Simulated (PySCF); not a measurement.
[Nb(=O)(CH3)3], neutral singlet in the gas phase. 

Z-matrix (Å, degrees):
```
Nb
O 1 1.7114
C 1 2.1671 2 106.84
H 3 1.1042 1 114.68 2 21.37
H 3 1.1109 4 108.83 1 -123.21
H 3 1.1117 4 108.03 5 -116.65
C 1 2.1680 2 106.53 3 -120.77
H 7 1.1046 1 114.64 2 27.90
H 7 1.1104 8 108.88 1 -123.89
H 7 1.1116 8 107.89 9 -116.72
C 1 2.1697 2 105.44 7 -118.82
H 11 1.1077 1 111.16 2 60.15
H 11 1.1080 12 107.55 1 121.19
H 11 1.1100 12 108.48 13 117.15
```
Charge 0, spin multiplicity 1.

All levels are single points at this geometry (TPSS-D3(BJ)/def2-SVP); Pople sets use spherical d functions. Orbital energies aren't observables, and empty levels follow the basis.

BP86/6-31G* (LANL2DZ on Nb) in PySCF gives dipole (D) = 2.70.

Estimate the dipole (D) from each of these levels: PBE-D3(BJ)/def2-TZVP in PySCF; TPSSh-D3(BJ)/def2-TZVP in PySCF; M06-2X/6-31G* (LANL2DZ on Nb) in PySCF; PBE/6-31G* (LANL2DZ on Nb) in PySCF; SVWN5/6-31G* (LANL2DZ on Nb) in PySCF.


```
level                                   dipole (D)
--------------------------------------  ----------
PBE-D3(BJ)/def2-TZVP in PySCF                 2.71
TPSSh-D3(BJ)/def2-TZVP in PySCF               2.85
M06-2X/6-31G* (LANL2DZ on Nb) in PySCF        3.01
PBE/6-31G* (LANL2DZ on Nb) in PySCF           2.69
SVWN5/6-31G* (LANL2DZ on Nb) in PySCF         2.82
```
